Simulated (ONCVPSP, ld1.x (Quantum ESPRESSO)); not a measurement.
## Hardness and transferability of assorted potentials

Generated with ld1.x 7.5 (TM, RRKJ, ultrasoft, PAW), atompaw 4.2 or ONCVPSP 4.0.1. The cutoff is in Ry: for ld1.x and atompaw files where the sum of valence levels is converged to 10 mRy in a Bessel basis, for ONCV files where the hardest occupied wave has 1 mHa per electron of residual kinetic energy. The error is the largest all-electron minus pseudo excitation energy over each file’s own test configurations (ionisations up to +4, promotions, holes and added fractions of an electron), all of which were solved. The labels leave out finer settings (local radius, basis sizes, second energies), which also bear on the numbers. Spin-polarised tests are not counted. The rows are a selection from randomly drawn settings: files with unsolved tests, undetermined cutoffs or missed reference levels are left out.

A true bound ghost makes a file unfit for plane-wave use even where its test errors are small: the radial tests pick states by their node count and pass the ghost by.

```csv
element,potential,cutoff (Ry),largest error (meV),bound ghosts
Sn,"TM, PBE, scalar-relativistic, rc 1.55/2.65/2.50 (spd), local d, core correction yes, reference 5s2 5p2",35,-395,"s, p"
Te,"ONCV, PBE, scalar-relativistic, rc 1.15/1.10/1.45 (spd), local smoothed, core correction yes, reference 4s2 4p6 4d10 5s1.75 5p4.25, qcut 9.6/15.9/12.4, projectors 2/2/1",137,-4.8,none
Hf,"ONCV, PBEsol, fully relativistic, rc 1.65/1.80/2.80/1.10 (spdf), local smoothed, core correction yes, reference 4f14 5s2 5p6 5d3 6s1, qcut 6.9/8.1/6.2/18.1, projectors 2/1/2/1",254,+75,d5/2
Th,"ONCV, PBE, scalar-relativistic, rc 2.45/3.05/4.00/4.20 (spdf), local smoothed, core correction yes, reference 6s2 6p6 6d2 7s2, qcut 5.2/4.3/4.2/2.6, projectors 2/2/1/2",19,-9.0,none
Am,"TM semilocal, LDA (PZ), scalar-relativistic, rc 1.35/1.80/2.70/1.50 (spdf), local p, core correction no, reference 5f7 6s2 6p6 6d0 7s0 7p0",120,+172,none
```

(1) Fill in the row for Pt: ONCV, PBE, scalar-relativistic, rc 1.75/1.60/2.35 (spd), local smoothed, core correction yes, reference 5s2 5p6 5d9 6s0.5, qcut 8.8/9.7/8, projectors 2/1/1.

(2) Fill in the row for Tl: ONCV, LDA (Perdew-Wang 92), fully relativistic, rc 1.90/1.30/2.15 (spd), local smoothed, core correction no, reference 5p6 5d10 6s2, qcut 2.3/10.3/6.9, projectors 2/2/2.

Answers

(1) cutoff 69 Ry, largest error -550 meV, bound ghosts: none.

(2) cutoff 79 Ry, largest error +29 meV, bound ghosts: s.

Cost: 7 timed runs behind this needed 2.1 to 11 s of wall time each (median 4.1 s), on one thread (processor not recorded).
